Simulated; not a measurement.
Values are calculated unless marked as measured or tabulated.
All-electron atom: Md3+ in [Rn] 5f11 7s1 (not the ground configuration). Code: a radial shooting solver on a logarithmic mesh with Libxc functionals. Model: Dirac Kohn-Sham, PBEsol, spin-unpolarised, spherical densities, finite nucleus; open shells fill j = l - 1/2 first; Fermi nuclear charge, rms radius 5.89 fm (estimated from 0.836 A^(1/3) + 0.57 fm).

Spin-orbit splittings of the eigenvalues, e(l+1/2) - e(l-1/2), with zeta = 2 splitting/(2l+1) and mean radii in bohr:

shell	occ.	splitting (eV)	zeta (eV)	<r> j=l-1/2	<r> j=l+1/2
2p	6	6155	4103	0.03878	0.05031
3p	6	1452	968.2	0.1189	0.1395
3d	10	276.9	110.8	0.1196	0.1255
4p	6	396.1	264.1	0.2713	0.3104
4d	10	69.93	27.97	0.3037	0.3149
4f	14	19.55	5.585	0.2971	0.3024
5p	6	103.9	69.28	0.5720	0.6536
5d	10	15.40	6.158	0.7114	0.7389
5f	11	2.378	0.6794	0.9924	1.020
6p	6	17.61	11.74	1.324	1.562

Timing: the calculation behind this needed 0.27 s on one thread (processor not recorded).
